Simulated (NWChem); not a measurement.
System: C2H9AlO2; SMILES of its parts O.[CH3][Al]([CH3])[OH]

```xyz
14

Al     0.1079    -0.2034    -0.1287
C      2.0307     0.2299    -0.0941
H      2.5680    -0.3019    -0.9093
H      2.5258    -0.0745     0.8533
H      2.2291     1.3129    -0.2458
C     -0.6042    -2.0019     0.2400
H     -0.1255    -2.4546     1.1346
H     -0.4172    -2.7004    -0.6043
H     -1.7001    -1.9956     0.4202
O     -0.8632     0.8564    -1.2168
H     -1.5368     0.5162    -1.8261
O     -0.6818     1.1085     1.2268
H     -1.1109     1.4733     0.3808
H     -0.0343     1.7814     1.5146
```
Atoms are numbered in this order, from 1.

Computed with NWChem. Pople sets run with spherical d functions. The geometry was optimised at PBE-D3(BJ)/def2-SVP. Ions are spin-unrestricted doublets at the neutral geometry; other ion states weren't tried.

**Question.** Taking Hartree-Fock/6-311++G** as the yardstick, which of these has the fewest basis functions while keeping “vertical ionisation energy, ΔSCF (eV)” within 0.05 eV of it: Hartree-Fock/6-31G*; Hartree-Fock/6-311G**; Hartree-Fock/3-21G; Hartree-Fock/6-31+G*?

**Answer.** Hartree-Fock/6-31+G*.
```json
[
 {"level": "Hartree-Fock/3-21G", "basis functions": "67", "vertical ionisation energy, ΔSCF (eV)": "8.98", "relative time (rough)": "1"},
 {"level": "Hartree-Fock/6-31G*", "basis functions": "92", "vertical ionisation energy, ΔSCF (eV)": "8.83", "relative time (rough)": "3"},
 {"level": "Hartree-Fock/6-31+G*", "basis functions": "112", "vertical ionisation energy, ΔSCF (eV)": "8.91", "relative time (rough)": "5"},
 {"level": "Hartree-Fock/6-311G**", "basis functions": "152", "vertical ionisation energy, ΔSCF (eV)": "8.88", "relative time (rough)": "9"},
 {"level": "Hartree-Fock/6-311++G**", "basis functions": "181", "vertical ionisation energy, ΔSCF (eV)": "8.91", "relative time (rough)": "8"}
]
```

The yardstick is one finite set, not the basis-set limit.
